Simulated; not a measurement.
Species: Po3+. Configuration: [Hg] 7p1 (not the ground configuration). Calculated with a radial shooting solver on a logarithmic mesh with Libxc functionals: scalar-relativistic Kohn-Sham, HCTH/407, spin-polarised, spherical densities, point nucleus; open shells are filled with parallel spins first (spin-orbit coupling, left out, can overturn this in heavy ions).

Radial electron density D(r) = 4 pi r^2 rho(r):

| r (bohr) | D(r) (e/bohr) | spin D(r) |
|---|---|---|
| 0.002157 | 38.66 | 0.0000323 |
| 0.002531 | 46.69 | 0.0000409 |
| 0.00297 | 55.77 | 0.0000521 |
| 0.003485 | 65.76 | 0.0000671 |
| 0.00409 | 76.37 | 0.0000880 |
| 0.0048 | 87.17 | 0.000118 |
| 0.005632 | 97.50 | 0.000161 |
| 0.00661 | 106.6 | 0.000227 |
| 0.007757 | 113.5 | 0.000325 |
| 0.009103 | 117.5 | 0.000474 |
| 0.01068 | 118.1 | 0.000695 |
| 0.01254 | 115.5 | 0.00101 |
| 0.01471 | 110.8 | 0.00146 |
| 0.01726 | 106.3 | 0.00204 |
| 0.02026 | 104.5 | 0.00274 |
| 0.02377 | 108.3 | 0.00348 |
| 0.0279 | 118.7 | 0.00410 |
| 0.03274 | 134.1 | 0.00434 |
| 0.03842 | 150.0 | 0.00395 |
| 0.04509 | 159.7 | 0.00277 |
| 0.05291 | 158.4 | 0.00103 |
| 0.06209 | 146.8 | -0.000530 |
| 0.07286 | 132.4 | -0.000776 |
| 0.0855 | 126.0 | 0.00111 |
| 0.1003 | 132.9 | 0.00459 |
| 0.1177 | 146.3 | 0.00738 |
| 0.1382 | 150.9 | 0.00678 |
| 0.1622 | 136.2 | 0.00277 |
| 0.1903 | 109.1 | -0.000402 |
| 0.2233 | 89.39 | 0.00243 |
| 0.2621 | 89.49 | 0.0102 |
| 0.3075 | 100.3 | 0.0143 |
| 0.3609 | 101.8 | 0.00845 |
| 0.4235 | 85.17 | -0.000141 |
| 0.497 | 59.83 | 0.00392 |
| 0.5832 | 40.24 | 0.0228 |
| 0.6844 | 31.32 | 0.0368 |
| 0.8032 | 28.04 | 0.0255 |
| 0.9425 | 24.31 | -0.00130 |
| 1.106 | 18.57 | -0.00617 |
| 1.298 | 12.52 | 0.0345 |
| 1.523 | 7.707 | 0.0967 |
| 1.787 | 4.405 | 0.122 |
| 2.098 | 2.264 | 0.0788 |
| 2.462 | 0.9848 | 0.0120 |
| 2.889 | 0.3705 | 0.00742 |
| 3.39 | 0.2134 | 0.103 |
| 3.978 | 0.2786 | 0.259 |
| 4.668 | 0.3520 | 0.351 |
| 5.478 | 0.2642 | 0.264 |
| 6.429 | 0.1185 | 0.118 |
| 7.544 | 0.03585 | 0.0358 |
| 8.853 | 0.007347 | 0.00735 |
| 10.39 | 0.0008633 | 0.000863 |

D(r) has 5 maxima, at r = 0.0101, 0.0481, 0.134, 0.339, 4.67 bohr, and minima at 0.0199, 0.0855, 0.240, 3.42 bohr, inside which lie 1.87, 10.98, 30.00, 80.10 electrons.

Timing: the run behind this took 4.3 s on one thread (processor not recorded).
